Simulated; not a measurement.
Ideal-gas functions of `[SH][AlH][Br]` at 500 K and 1 bar, from a frequency run at PBE0-D4/def2-TZVP.

Molar mass 140.97 g/mol, point group Cs (symmetry number 1), electronic degeneracy 1, moments of inertia 34.464, 353.197, 387.661 u Å². Harmonic wavenumbers (cm⁻¹, unscaled): 126, 272, 384, 457, 524, 569, 710, 1991, 2708.

Use S(trans) = R[1.5 ln M + 2.5 ln T − 1.1517]; rotational temperatures θ = 24.2544 K / I; S(rot) = R[ln(√π/σ · √(T³/θAθBθC)) + 1.5]; for each mode x = 1.438777 ν̃/T, S = R[x/(eˣ − 1) − ln(1 − e⁻ˣ)] and H = RT x/(eˣ − 1); 1 cm⁻¹ = 0.0119627 kJ/mol; R = 8.31446 J/(mol·K).

Q: By hand: the entropy, in J/(mol·K).

A: Translation 181.3. Rotation: θ = 0.7038, 0.0687, 0.0626 K, giving 118.9. Vibration, mode by mode: 16.80, 10.56, 7.89, 6.61, 5.65, 5.09, 3.68, 0.18, 0.03, in all 56.5. Electronic 0.0. Sum 356.7 J/(mol·K).

Q: By hand: H − E and G − E in kJ/mol, counted from the electronic energy.

A: Zero-point energy ½ × 7741 × 0.0119627 = 46.3; thermal vibration 15.3; translation, rotation and pV give 4 RT = 16.6. H − E = 78.2 kJ/mol, and G − E = 78.2 − 500 × 356.7/1000 = -100.2 kJ/mol.

Vibration gives 16 % of the entropy, 16.8 J/(mol·K) of it from the mode under 150 cm⁻¹: soft modes count most, and the harmonic formula is weakest for them. The sum counts one conformer and one mirror image; others add a mixing term.

Wall times of runs on this molecule (5 atoms): PBE0-D4/def2-TZVP relaxation, 25 s; PBE0-D4/def2-TZVP vibrational analysis, 40 s. They ran on 2 threads (processor not recorded). The program was a development build.
